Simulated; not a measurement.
Computed with an electronic-structure code on PBE0-D4/def2-TZVP structures; ΔE is electronic, products minus reactants. CCSD(T)/CBS adds triple-zeta CCSD(T) − MP2 to the extrapolated MP2 energy (def2 sets, frozen cores). def2 core potentials past Kr. For Sn outer-core shells are correlated without core-valence functions, which leaves a few kJ/mol of doubt a bond. One conformer a species, not always the lowest.

Reaction (formal exchange of groups at the Sn–C bond): `FBN[CH2][SnH3]` + `CC(O)O` → `C[CH](O)[SnH3]` + `OCNBF`

```tsv
species	CCSD(T)/CBS(def2) energy (Eh)
`FBN[CH2][SnH3]`	-435.64520
`CC(O)O`	-230.06544
`C[CH](O)[SnH3]`	-370.07978
`OCNBF`	-295.61435
```

(1) Work out ΔE.

Largest T1 diagnostic among the species: 0.013.

## Answers

(1) ΔE = (-370.07978) + (-295.61435) − (-435.64520) − (-230.06544) = 0.01651 Eh = +10.4 kcal/mol.

Wall-clock times of runs on species here: PBE0-D4/def2-TZVP vibrational analysis (2 runs), 2 to 3.5 min each. They ran on 2 to 4 threads of Arm Neoverse V1 (where recorded). Some shared hosts; development build.
